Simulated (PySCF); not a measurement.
Isomers of CH4BrNSi. The calculation used PBE0-D3(BJ)/def2-SVP geometry optimisation, gas phase (PySCF). Energies are electronic, without zero-point or thermal terms, for one conformer each. No frequencies were run at this level. Point groups hold within 0.08 Å.

**Question.** Order them by energy at this level, lowest first, and give relative energies in kJ/mol.
A. `[CH2:1]=[N:2][SiH2:3][Br:4]` with C1–N2–Si3–Br4 118°
B. `[H]/[N:1]=[CH:2]\[SiH2:3][Br:4]` with N1–C2–Si3–Br4 1°

**Answer.** A (0.0), B (36.0).

As drawn, the higher has an N–H bond and an Si–C bond, which the lower lacks.

| SMILES | E (Eh) | E rel (kJ/mol) | dipole (D) | point group | A, B, C (MHz) |
| --- | --- | --- | --- | --- | --- |
| C=N[SiH2]Br | -2957.93962 | 0.0 | 2.49 | C1 | 10978, 1571, 1442 |
| [H]/N=C\[SiH2]Br | -2957.92589 | 36.0 | 1.86 | Cs | 6668, 2015, 1576 |

Of two timed runs behind this (PBE0-D3(BJ)/def2-SVP geometry optimisation; inputs of 8 atoms), the shorter took 35 s of wall time and the longer 39 s, on one thread of Arm Neoverse N1 or Intel Xeon 6975P-C. The hosts were shared with other jobs, which can slow a run.
